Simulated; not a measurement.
Br+, 34 electrons, occupied as [Ar] 3d10 4s2 4p4. Method: non-relativistic Kohn-Sham, PBEsol, spin-polarised, spherical densities, point nucleus; open shells are filled with parallel spins first; computed with a radial shooting solver on a logarithmic mesh with Libxc functionals.

Radial electron density D(r) = 4 pi r^2 rho(r):

| r (bohr) | D(r) (e/bohr) | spin D(r) |
|---|---|---|
| 0.005466 | 7.569 | -0.0000685 |
| 0.006262 | 9.398 | -0.0000719 |
| 0.007175 | 11.57 | -0.0000665 |
| 0.00822 | 14.12 | -0.0000440 |
| 0.009342 | 16.87 | 0.00000468 |
| 0.0107 | 20.14 | 0.000106 |
| 0.01226 | 23.73 | 0.000291 |
| 0.01405 | 27.52 | 0.000612 |
| 0.01597 | 31.13 | 0.00111 |
| 0.01829 | 34.83 | 0.00194 |
| 0.02096 | 38.11 | 0.00326 |
| 0.02401 | 40.70 | 0.00527 |
| 0.02729 | 42.26 | 0.00806 |
| 0.03127 | 42.82 | 0.0123 |
| 0.03582 | 42.20 | 0.0183 |
| 0.04104 | 40.59 | 0.0264 |
| 0.04664 | 38.58 | 0.0361 |
| 0.05344 | 36.55 | 0.0488 |
| 0.06122 | 35.38 | 0.0632 |
| 0.07014 | 35.77 | 0.0782 |
| 0.07972 | 37.83 | 0.0905 |
| 0.09134 | 41.59 | 0.0988 |
| 0.1046 | 46.03 | 0.0983 |
| 0.1199 | 49.71 | 0.0862 |
| 0.1363 | 51.12 | 0.0639 |
| 0.1561 | 49.50 | 0.0325 |
| 0.1788 | 44.77 | 0.00296 |
| 0.2049 | 38.28 | -0.0108 |
| 0.2329 | 32.52 | 0.00276 |
| 0.2668 | 28.77 | 0.0511 |
| 0.3057 | 28.44 | 0.125 |
| 0.3502 | 30.81 | 0.200 |
| 0.398 | 33.61 | 0.240 |
| 0.456 | 34.91 | 0.224 |
| 0.5225 | 33.04 | 0.149 |
| 0.5986 | 28.09 | 0.0498 |
| 0.6803 | 21.84 | -0.00938 |
| 0.7794 | 15.27 | 0.0236 |
| 0.893 | 10.12 | 0.188 |
| 1.023 | 6.934 | 0.468 |
| 1.163 | 5.452 | 0.783 |
| 1.332 | 4.810 | 1.08 |
| 1.526 | 4.433 | 1.26 |
| 1.749 | 3.899 | 1.25 |
| 1.987 | 3.167 | 1.10 |
| 2.277 | 2.267 | 0.832 |
| 2.609 | 1.427 | 0.546 |
| 2.989 | 0.7819 | 0.307 |
| 3.397 | 0.3888 | 0.154 |
| 3.891 | 0.1598 | 0.0626 |
| 4.458 | 0.05561 | 0.0212 |
| 5.108 | 0.01599 | 0.00582 |
| 5.805 | 0.004040 | 0.00136 |
| 6.651 | 0.0007343 | 0.000219 |

D(r) has 3 maxima, at r = 0.0310, 0.136, 0.452 bohr, and minima at 0.0637, 0.289 bohr, inside which lie 2.08, 11.07 electrons.

Time and hardware: the calculation behind this took 0.18 s (wall time) on one thread (processor not recorded).
